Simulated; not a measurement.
Relaxed structures of CH4F2Si, singlet (PBE0-D4/def2-TZVP; forces vanish, vibrations not checked; lower isomers may exist, and structures with a doubtful reference or unclear bonds are left out; Å). Computed with an electronic-structure code (basis: def2-TZVPP); correlated methods freeze the cores.

(1) Rank them by CCSD(T) energy, lowest first, and give each one's height above the lowest. Links in brackets join atoms within 1.22 times the sum of their covalent radii (1.1 for two metals). (Judge from chemistry; the value comes from the calculation.)
A.
CH₄F₂Si ([F][CH]([F])[SiH3])
```
8
angstrom
F 0.9191 -0.7847 1.4756
C 0.8885 0.0062 0.3623
F 1.7441 -0.5419 -0.5505
Si -0.8915 0.0681 -0.3547
H 1.2999 0.9824 0.6468
H -1.7823 0.6560 0.6757
H -1.3067 -1.3137 -0.6912
H -0.8711 0.9275 -1.5639
```
B.
a complex of CH₃FSi ([F][CH][SiH2]) + HF
```
8
angstrom
F 1.1147 -1.1449 0.3051
C 0.4741 -0.0814 -0.2543
F 3.7326 -0.6007 -0.0287
Si -1.2326 0.0815 -0.3225
H 1.1780 0.6450 -0.6487
H 2.8975 -0.9516 0.1720
H -2.1563 -0.9275 0.2244
H -1.7693 1.2940 -0.9619
```
C.
CH₄F₂Si ([CH3][SiH]([F])[F])
```
8
angstrom
F 0.9054 -0.9497 1.6416
C -0.8274 0.0549 -0.3302
F 1.8623 -0.6671 -0.7094
Si 0.8783 -0.0134 0.3559
H 1.4447 1.2944 0.7437
H -1.5186 0.4801 0.4014
H -1.1784 -0.9456 -0.5936
H -0.8552 0.6765 -1.2284
```

No T1 diagnostic of these runs exceeds 0.014. The restricted Hartree–Fock reference is unstable towards an unrestricted one at one or more of these structures.

Results:

(1) By the calculation: C (0.0 kJ/mol), A (471.9 kJ/mol), B (610.4 kJ/mol). Heights count from the lowest.

For scale, one of the runs: CCSD(T)/def2-TZVPP, 191 basis functions, launched by `dft run in.yaml --threads 2 --pin off --events-out ev --progress --plain --max-ram 4352MiB`. Hardware: 2 CPU threads of an Arm Neoverse V2, shared host. Wall time 65 s; peak host memory 2.1 GiB.
